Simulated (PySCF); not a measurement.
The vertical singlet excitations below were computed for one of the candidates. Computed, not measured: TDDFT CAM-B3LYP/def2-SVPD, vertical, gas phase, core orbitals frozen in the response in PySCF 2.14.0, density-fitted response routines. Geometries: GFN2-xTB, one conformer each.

```json
{"state": "S1", "E (eV)": "5.70", "λ (nm)": "217.5", "f": "0.0006"}
{"state": "S2", "E (eV)": "5.88", "λ (nm)": "211.0", "f": "0.195"}
{"state": "S3", "E (eV)": "6.40", "λ (nm)": "193.6", "f": "0.020"}
{"state": "S4", "E (eV)": "6.66", "λ (nm)": "186.1", "f": "0.0007"}
{"state": "S5", "E (eV)": "6.94", "λ (nm)": "178.6", "f": "0.061"}
{"state": "S6", "E (eV)": "7.05", "λ (nm)": "175.9", "f": "0.0071"}
{"state": "S7", "E (eV)": "7.36", "λ (nm)": "168.4", "f": "0.0004"}
{"state": "S8", "E (eV)": "7.44", "λ (nm)": "166.7", "f": "0.0007"}
```

Orbital energies (eV): HOMO-3 -11.61, HOMO-2 -11.22, HOMO-1 -9.44, HOMO -7.15, LUMO 1.34, LUMO+1 1.72, LUMO+2 1.92.

**Question.** Which candidate is it?
A. `COc1ccco1`
B. `COc1ccoc1`
C. `O=C1C=CC=CO1`

**Answer.** A. Its S1 lies at 5.70 eV; the nearest of the others has S1 at 6.06 eV. S1 is HOMO→LUMO (81%). Löwdin shares by element: HOMO carbon 60% or more, oxygen 16% or more (atoms not listed hold the other 24%); LUMO carbon 39% or more, oxygen 10% or more, hydrogen 9% or more (atoms not listed hold the other 43%). At the same level the other candidates give, for their lowest levels:
- `O=c1cccco1`: 4.61 eV (f 0.137); 5.04 eV (f 0.000); 6.35 eV (f 0.136); 6.53 eV (f 0.001); 6.58 eV (f 0.003); T1 2.90 eV; HOMO -8.35, LUMO -0.83 eV
- `COc1ccoc1`: 6.06 eV (f 0.111); 6.22 eV (f 0.011); 6.68 eV (f 0.007); 6.87 eV (f 0.056); 6.90 eV (f 0.017); T1 4.04 eV; HOMO -7.65, LUMO 1.35 eV

Shape of the structure used: `[CH3:1][O:2][c:3]1[cH:4][cH:5][cH:6][o:7]1`: C1–O2–C3–C4 180°.
Triplets come from the Tamm–Dancoff approximation.

Time and hardware: 3 timed runs behind this (TDDFT CAM-B3LYP/def2-SVPD; inputs of 11 to 13 atoms) needed 23 to 35 s of wall time each, on one thread (processor not recorded).
